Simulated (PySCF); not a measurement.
Excitations are Tamm–Dancoff values on a coarser integration grid. The basis has no diffuse functions, so Rydberg states are missing or too high.

Cartesian coordinates (Å):
```xyz
14

C      3.0752     0.0719    -0.2067
C      1.8732     0.0540     0.3966
C      0.6044     0.0087    -0.3048
C     -0.6044    -0.0088     0.3050
C     -1.8731    -0.0547    -0.3964
C     -3.0752    -0.0721     0.2066
H      3.1626     0.0511    -1.2977
H      4.0054     0.1058     0.3651
H      1.8216     0.0754     1.4920
H      0.6462    -0.0121    -1.4009
H     -0.6463     0.0124     1.4012
H     -1.8213    -0.0754    -1.4918
H     -3.1630    -0.0510     1.2975
H     -4.0053    -0.1053    -0.3656
```
Charge 0, multiplicity 1.

### Question
Give the T1 excitation (TDA), HOMO and S1 excitation (TDA) at the level PBE0-D3(BJ)/def2-SVP // B3LYP-D3(BJ)/def2-SVP in PySCF.

### Answer

The T1 excitation (TDA) is 2.41 eV and the HOMO is -6.18 eV. The S1 excitation (TDA) is 5.37 eV.
